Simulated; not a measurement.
A set of 12 reactions (hydrogenolysis), with CCSD(T)/CBS values in kJ/mol:

| reaction | ΔE |
| --- | --- |
| `C=CN[SiH2][AlH2]` + H₂ → `C=CN[SiH3]` + `[AlH3]` | 33.7 |
| `C[O][AlH][CH2]F` + H₂ → `C[O][AlH2]` + `CF` | -40.5 |
| `CC1=C(F)NC1` + H₂ → `FC1=CCN1` + CH₄ | -53.9 |
| `F[Si](F)(F)[AlH2]` + H₂ → `[AlH3]` + `F[SiH](F)F` | -26.6 |
| `NB(S)S` + H₂ → `NBS` + H₂S | 31.1 |
| `[SiH3]N1CSC1` + H₂ → SiH₄ + `C1NCS1` | 24.4 |
| `C[SiH](F)[SnH3]` + H₂ → `F[SiH2][SnH3]` + CH₄ | -16.1 |
| `[OH][Mg][N]([SiH3])[SiH3]` + H₂ → `[MgH][N]([SiH3])[SiH3]` + H₂O | 99.1 |
| `CCCCBr` + H₂ → `CCCBr` + CH₄ | -67.0 |
| `OC[BH][AlH2]` + H₂ → `C[BH][AlH2]` + H₂O | -122.6 |
| `[NH2][SnH]([OH])[F]` + H₂ → `[NH2][SnH2][OH]` + H–F | 58.8 |
| `N[SiH2][Si](N)(F)F` + H₂ → `N[Si](F)(F)[SiH3]` + NH₃ | 18.5 |

Computed with an electronic-structure code on PBE0-D4/def2-TZVP structures; ΔE is electronic, products minus reactants. CBS: MP2 limit from def2 TZ/QZ plus the TZ coupled-cluster correction, frozen cores. This one scheme is used for every species. Functionals use def2-TZVPP. B3LYP here is the variant with VWN-RPA as its local correlation; programs differ in this. def2 core potentials past Kr. For Br, Mg, Sn outer-core shells are correlated without core-valence functions, which leaves a few kJ/mol of doubt a bond. Scalar relativity is left out up to krypton. One conformer a species, not always the lowest.

Problem. Give the mean, mean absolute and largest difference (level minus CCSD(T)/CBS, kJ/mol) for: PBE-D4, r2SCAN-D4, B3LYP-D4, ωB97X-V, B2PLYP, PBE, r2SCAN, B3LYP, HF/def2-TZVPP, MP2/def2-TZVPP, CCSD(T)/def2-TZVPP, MP2/def2-QZVPP, HF/CBS(def2), MP2/CBS(def2). (An estimate is asked.)

Solution. The program gave:
```csv
level,mean,mean absolute,largest
PBE-D4,5.2,8.2,29.0
r2SCAN-D4,4.2,4.8,18.7
B3LYP-D4,0.0,3.5,8.4
ωB97X-V,-0.6,3.0,8.7
B2PLYP,-4.3,5.3,-12.9
PBE,0.2,7.6,18.8
r2SCAN,2.9,4.4,16.3
B3LYP,-7.9,9.2,-20.8
HF/def2-TZVPP,-22.1,22.1,-61.8
MP2/def2-TZVPP,1.7,3.5,6.8
CCSD(T)/def2-TZVPP,-2.8,3.2,-7.0
MP2/def2-QZVPP,3.4,4.6,10.0
HF/CBS(def2),-21.8,21.8,-63.6
MP2/CBS(def2),4.6,5.5,12.4
```

The largest T1 diagnostic in the set is 0.016, for `C=CN[SiH2][AlH2]` (customary mark 0.02).

CCSD(T)/CBS is a level of theory with its own doubt, and the functionals carry their triple-zeta basis error, so these figures describe this set and don't rank the functionals.

Wall times of runs on species here (2 to 14 atoms): PBE-D4/def2-TZVPP single point (33 runs), 0.1 to 8 s each on 2 to 4 threads, plus one NVIDIA H100 GPU for 2 of the runs; r2SCAN-D4/def2-TZVPP single point (33 runs), 0.2 to 7 s each on 2 to 4 threads, plus one NVIDIA H100 GPU for 2 of the runs; MP2/def2-QZVPP single point (22 runs), 4.7 to 31 s each on 2 to 4 threads, plus one NVIDIA H100 GPU for 2 of the runs; PBE0-D4/def2-TZVP vibrational analysis (26 runs), 0.15 s to 2.5 min each on 2 to 4 threads, plus one NVIDIA H100 GPU for 2 of the runs. They ran on various AMD EPYC, Arm Neoverse and Intel Xeon processors (where recorded). Some hosts and some GPUs were shared, and the program was a development build.
